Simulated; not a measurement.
Reaction (formal exchange of groups at a B–O bond): `OB(O)O[SiH3]` + `O=Cc1cccs1` → `OB(O)c1cccs1` + `O=CO[SiH3]`

Gas-phase electronic energies from the program, PBE0-D4/def2-TZVP geometries. CCSD(T)/CBS adds triple-zeta CCSD(T) − MP2 to the extrapolated MP2 energy (def2 sets, frozen cores). Functionals use def2-TZVPP. One conformer a species, not always the lowest.

```
  level  ΔE (kcal/mol)
 PBE-D4           17.1
PBE0-D4           18.3
```

Task: What does CCSD(T)/CBS give? (An estimate is asked.)

Result: the program gave: +19.2 kcal/mol. The listed levels differ from it by -2.1, -0.9 kcal/mol.

Largest T1 diagnostic among the species: 0.016.

From PBE to PBE0 (25 % exact exchange), in def2-TZVPP and without D4, ΔE moves by +1.1 kcal/mol. In def2-TZVPP, CCSD(T) changes the Hartree–Fock value by −3.2 kcal/mol (the triples alone add −0.6 kcal/mol) and MP2 changes it by −3.0 kcal/mol.

CCSD(T)/CBS has its own doubt, a few kJ/mol and more with outer-core shells, so smaller differences from it don't rank the levels.

Wall times of runs on species here: PBE0-D4/def2-TZVP vibrational analysis (3 runs), 78 s to 1.9 min each. They ran on 2 to 4 threads of various AMD EPYC and Arm Neoverse processors. Shared hosts; development build.
